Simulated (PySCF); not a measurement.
Ground-state electric properties of a mixed set of molecules.

All values: PBE0/pcSseg-1 (PySCF) at GFN2-xTB geometries, gas phase, one conformer each.

(1) Rank by the highest Hirshfeld charge on any atom, lowest value first.
A. `C1=C(C#C)[SiH2]C1`
B. `[SiH3]S[C@@H]([SiH3])O[SiH2]S`
C. `N#CC[SiH2]Cl`

(2) Rank by LUMO energy, highest first.
A. `C#CC1=C[SiH2]C1`
B. `[SiH3]S[C@@H]([SiH3])O[SiH2]S`
C. `C#CC1=CC[SiH2]1`
D. `N#CC[SiH2]Cl`

(3) Rank by the lowest IAO charge on any atom, lowest value first.
A. `N#CC[SiH2]Cl`
B. `C#CC1=CC[SiH2]1`
C. `[SiH3]S[C@@H]([SiH3])O[SiH2]S`

## Answers

(1) B (+0.342 e), A (+0.360 e), C (+0.375 e).

(2) D (-0.06 eV), B (-0.37 eV), C (-0.89 eV), A (-1.15 eV).

(3) C (-0.630 e), A (-0.590 e), B (-0.538 e).

All values together:

```json
{"SMILES": "C#CC1=CC[SiH2]1", "formula": "C5H6Si", "μ (D)": "0.99", "HOMO (eV)": "-6.92", "LUMO (eV)": "-0.89", "lowest IAO charge (e)": "-0.538 (C)", "highest IAO charge (e)": "+0.763 (Si)", "lowest Hirshfeld charge (e)": "-0.163 (C)", "highest Hirshfeld charge (e)": "+0.360 (Si)"}
{"SMILES": "N#CC[SiH2]Cl", "formula": "C2H4ClNSi", "μ (D)": "4.36", "HOMO (eV)": "-8.97", "LUMO (eV)": "-0.06", "lowest IAO charge (e)": "-0.590 (C)", "highest IAO charge (e)": "+0.837 (Si)", "lowest Hirshfeld charge (e)": "-0.233 (N)", "highest Hirshfeld charge (e)": "+0.375 (Si)"}
{"SMILES": "C#CC1=C[SiH2]C1", "formula": "C5H6Si", "μ (D)": "0.29", "HOMO (eV)": "-7.13", "LUMO (eV)": "-1.15", "lowest IAO charge (e)": "-0.529 (C)", "highest IAO charge (e)": "+0.751 (Si)", "lowest Hirshfeld charge (e)": "-0.160 (C)", "highest Hirshfeld charge (e)": "+0.348 (Si)"}
{"SMILES": "[SiH3]S[C@@H]([SiH3])O[SiH2]S", "formula": "CH10OS2Si3", "μ (D)": "1.72", "HOMO (eV)": "-7.22", "LUMO (eV)": "-0.37", "lowest IAO charge (e)": "-0.630 (O)", "highest IAO charge (e)": "+0.933 (Si)", "lowest Hirshfeld charge (e)": "-0.218 (O)", "highest Hirshfeld charge (e)": "+0.342 (Si)"}
```

Conformers: `[N:1]#[C:2][CH2:3][SiH2:4][Cl:5]` with C2–C3–Si4–Cl5 -65°; `[SiH3:1][S:2][C@@H:3]([SiH3:4])[O:5][SiH2:6][SH:7]` with Si1–S2–C3–Si4 159°, S2–C3–O5–Si6 -36°, C3–O5–Si6–S7 -168°, O5–Si6–S7–H -179°.

Time and hardware: 4 timed runs behind this (PBE0/pcSseg-1 NMR shielding; inputs of 9 to 17 atoms) took 17 to 88 s of wall time each, on one thread of Arm Neoverse N1. The hosts were shared, so the times are rough.
